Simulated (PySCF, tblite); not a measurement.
Species: C5H15PSSi.
Geometry (GFN2-xTB, Å), atoms numbered from 1 in this order:
```
atom  x, y, z in Å
C1    -2.1283   -0.3679   -1.3078
C2    -1.7820   -0.5769    0.1617
C3    -2.9588   -0.2139    1.0626
C4    -0.5521    0.2473    0.5390
P5     0.9352   -0.2612   -0.4195
S6     1.1965   -2.1658   -0.5887
C7     2.3121    0.6673    0.3305
Si8    3.8898    0.4820   -0.7329
H9    -3.0143   -0.9394   -1.5743
H10   -2.3197    0.6842   -1.5151
H11   -1.3041   -0.7080   -1.9365
H12   -1.5323   -1.6346    0.3085
H13   -3.2291    0.8329    0.9333
H14   -2.7110   -0.3800    2.1087
H15   -3.8240   -0.8244    0.8162
H16   -0.2989    0.0824    1.5940
H17   -0.7300    1.3161    0.3882
H18    0.7764    0.4358   -1.6256
H19    2.0174    1.7120    0.4399
H20    2.4707    0.2488    1.3273
H21    3.5719    0.9626   -2.0804
H22    4.8964    1.3394   -0.1058
H23    4.3136   -0.9116   -0.7541
```

Method used: PBE0/pcSseg-1 in PySCF (dipole) on a GFN2-xTB geometry, gas phase.

Take the most abundant isotopes and a rigid rotor. The values belong to one conformer with, in the numbering `[CH3:1][CH:2]([CH3:3])[CH2:4][P@H:5](=[S:6])[CH2:7][SiH3:8]`, C1–C2–C4–P5 -62°, C2–C4–P5–S6 -44°, C4–P5–C7–Si8 -171°.

(1) What are A, B and C (cm⁻¹)?

(2) What kind of rotor is it?

(3) What does the inertial defect say?

(4) Give the other two planar moments, Paa and Pbb, and the rms extents of the mass along the axes.

(5) Where do the levels up to J = 4 lie, in MHz?

(6) Predict some low-J microwave lines.

Results:

(1) Ia = 226.99, Ib = 883.10, Ic = 986.31 u·Å²; 505379 MHz·u·Å²/I gives 2226, 572.3 and 512.4 MHz, that is A = 0.07427, B = 0.01909, C = 0.01709 cm⁻¹.

(2) A near-prolate asymmetric top; Ray's κ = -0.930.

(3) Not planar: Δ = Ic − Ia − Ib = -123.77 u·Å². For a rigid frame Δ = −2 Σ m c², so Σ m c² = 61.88 u·Å² lies off the ab plane: 23.02 from hydrogen and 38.86 from heavier atoms. The atom farthest from that plane is 1.97 Å away.

(4) Paa = Σ m a² = (Ib + Ic − Ia)/2 = 821.21 and Pbb = Σ m b² = (Ia + Ic − Ib)/2 = 165.10 u·Å². With the mass M = 166.04 u, the rms extents √(P/M) along a, b and c are 2.22, 1.00, 0.61 Å.

(5) Above 0(0,0):
J = 1: 1(0,1) 1085, 1(1,1) 2739, 1(1,0) 2799
J = 2: 2(0,2) 3252, 2(1,2) 4848, 2(1,1) 5028, 2(2,1) 9991, 2(2,0) 9992
J = 3: 3(0,3) 6500, 3(1,3) 8012, 3(1,2) 8371, 3(2,2) 13245, 3(2,1) 13253, 3(3,1) 21666, 3(3,0) 21666
J = 4: 4(0,4) 10823, 4(1,4) 12227, 4(1,3) 12826, 4(2,3) 17582, 4(2,2) 17606, 4(3,2) 26008, 4(3,1) 26008, 4(4,1) 37794, 4(4,0) 37794
The levels of one J sum to (2J + 1)J(J + 1)(A + B + C)/3.

(6) The dipole components are |μa| = 0.65 D, |μb| = 4.04 D, |μc| = 0.35 D. Intensities carry the squares of the components, which stand as 0.03 : 1.00 : 0.01 (a : b : c). Some lines, for components of 0.1 D or more:

| type | branch | J(Ka,Kc) | MHz | lower level (cm⁻¹) |
| --- | --- | --- | --- | --- |
| c | Q | 5(1,5) ← 5(0,5) | 1280 | 0.541 |
| b | Q | 1(1,0) ← 1(0,1) | 1714 | 0.036 |
| a | R | 3(1,3) ← 2(1,2) | 3163 | 0.162 |
| a | R | 3(0,3) ← 2(0,2) | 3248 | 0.108 |
| c | Q | 3(2,2) ← 3(1,2) | 4874 | 0.279 |
| a | R | 5(3,2) ← 4(3,1) | 5429 | 0.868 |
| b | Q | 5(3,2) ← 5(2,3) | 8380 | 0.769 |
| c | R | 3(2,2) ← 2(1,2) | 8396 | 0.162 |
| b | R | 5(2,4) ← 4(1,3) | 10176 | 0.428 |
| b | R | 3(3,1) ← 2(2,0) | 11674 | 0.333 |
| c | Q | 4(4,1) ← 4(3,1) | 11786 | 0.868 |
| b | R | 4(3,2) ← 3(2,1) | 12756 | 0.442 |
| c | R | 4(3,2) ← 3(2,2) | 12763 | 0.442 |
| b | R | 4(3,1) ← 3(2,2) | 12764 | 0.442 |
| b | R | 5(3,3) ← 4(2,2) | 13831 | 0.587 |
| c | Q | 5(5,1) ← 5(4,1) | 15154 | 1.442 |
| b | R | 5(4,2) ← 4(3,1) | 17213 | 0.868 |
| b | R | 5(5,0) ← 4(4,1) | 20581 | 1.261 |

Its GFN2-xTB frequencies are all real (lowest 45 cm⁻¹). No vibrational averaging or centrifugal distortion is included, and the geometry carries the error of its method. A rigid rotor knows nothing of internal rotation, which can split or shift real lines.

The run took 58 s of wall time on an Arm Neoverse V1 with one thread, shared host with 32 logical CPUs at a one-minute load of 31, and the process peaked at 1.1 GiB of memory. This is the PBE0/pcSseg-1 job that gave the dipole, with the shieldings it also computed.
